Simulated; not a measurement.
Reactions of `O[SiH](F)S[SiH2]Cl`.

Computed with an electronic-structure code on PBE0-D4/def2-TZVP structures; ΔE is electronic, products minus reactants. CCSD(T)/CBS adds triple-zeta CCSD(T) − MP2 to the extrapolated MP2 energy (def2 sets, frozen cores). This one scheme is used for every species, atoms too. Functionals use def2-TZVPP. No spin–orbit coupling; open shells (•) take unrestricted orbitals. Spin–orbit coupling would lower the free atoms: a little for Cl, F, O, S, Si. One conformer a species, not always the lowest.

```csv
reaction,r2SCAN-D4 (kcal/mol),CCSD(T)/CBS(def2) (kcal/mol)
`O[SiH](F)S[SiH2]Cl` → Cl• + F• + 4 H• + O• + S• + 2 Si•,855.6,856.8
`O[SiH](F)S[SiH2]Cl` → `O[SiH](F)S` + `[SiH]Cl`,66.8,62.9
`O[SiH](F)S[SiH2]Cl` + `C[SiH](O)O` → `C[Si@H](O)O[Si@@H](O)F` + `S[SiH2]Cl`,-16.7,-17.4
`O[SiH](F)S[SiH2]Cl` + `BC` → `BC[SiH](O)F` + `S[SiH2]Cl`,12.3,11.8
`O[SiH](F)S[SiH2]Cl` + H₂ → `O[SiH2]S[SiH2]Cl` + H–F,33.2,31.0
`O[SiH](F)S[SiH2]Cl` + `[SiH3]N[SiH2]Cl` → `[SiH3]N([SiH2]Cl)[SiH2]Cl` + `O[SiH](F)S`,2.4,1.0
`O[SiH](F)S[SiH2]Cl` + H–F → `F[SiH](F)S[SiH2]Cl` + H₂O,-8.4,-8.0
```

Largest T1 diagnostic: 0.013, for `[SiH]Cl`.

Wall-clock times of runs on species here: PBE0-D4/def2-TZVP vibrational analysis (11 runs), 0.15 s to 2.8 min each. They ran on 2 to 4 threads of Arm Neoverse V1 or Arm Neoverse V2 (where recorded). Some shared hosts; development build.
